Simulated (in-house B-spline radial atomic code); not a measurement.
## Ionising Th6+ with different functionals

Computed with a B-spline radial code for spherical atoms: four-component Dirac-Coulomb Hamiltonian, Fermi nucleus of rms radius 5.7848 fm, spin-restricted, spherical fractional occupations for the functionals. The ionisation energy is the difference of two self-consistent energies, [Xe] 4f14 5d10 6s2 6p4 → [Xe] 4f14 5d10 6s2 6p3, without Breit or QED terms; ε is the level of the shell that loses the electron (mean over j). The electron is taken from both j subshells in proportion to 2j + 1, so the result is a j average, not the step between ground levels.

Hybrids are left out here: with spherical fractional occupations of an open shell their exact exchange keeps a self-interaction that integer-occupation calculations don't have.

```
           method  rung  ΔSCF (eV)  -ε(6p) (eV)
         LDA VWN5   LDA      86.98        80.53
 relativistic LDA   LDA      86.88        80.44
         LDA PW92   LDA      86.97        80.53
LDA exchange-only   LDA      85.36        78.92
              PBE   GGA      86.58        80.17
           PBEsol   GGA      86.68        80.27
             BLYP   GGA      86.45        80.02
             RPBE   GGA      86.49        80.10
             PW91   GGA      86.69        80.28
             BP86   GGA      86.76        80.34
             AM05   GGA      86.69        80.28
             OLYP   GGA      86.65        80.27
```

(1) How do they compare with the NIST value?

Results:

(1) NIST lists 82 eV ± 2 (tabulated theory, ground level to ground level). Errors run from +3.36 to +4.98 eV. The correlated functionals all miss on the same side by more than they spread, so the cause is common to them (Breit-QED terms, spin polarisation, the choice among j levels, multiplet and fine-structure energies, or a listed next ion that isn't the cheapest removal here) and closeness doesn't rank the functionals.

Cost: 12 timed runs behind this needed 2.5 to 2.8 s of wall time each (median 2.6 s), on one thread (processor not recorded).
